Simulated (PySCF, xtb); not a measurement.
CH₄ClFOSi₂, SMILES [Si@H](Cl)(C(=O)[SiH3])F.

GFN2-xTB (xtb 6.7.1) at its own geometry gives an orbital gap of 1.85 eV and a dipole moment of 0.87 D.

Coordinates come from a TPSSh-D3(BJ)/def2-SVP optimisation. The structure was generated by enumeration; whether it is a known compound was not checked. The values are those of a single conformer.

What does PBE/def2-TZVP (PySCF) give? (Estimate from the structure and the level; the computed values follow.)

gap 2.01 eV (levels -5.67 and -3.66 eV), dipole 0.68 D.
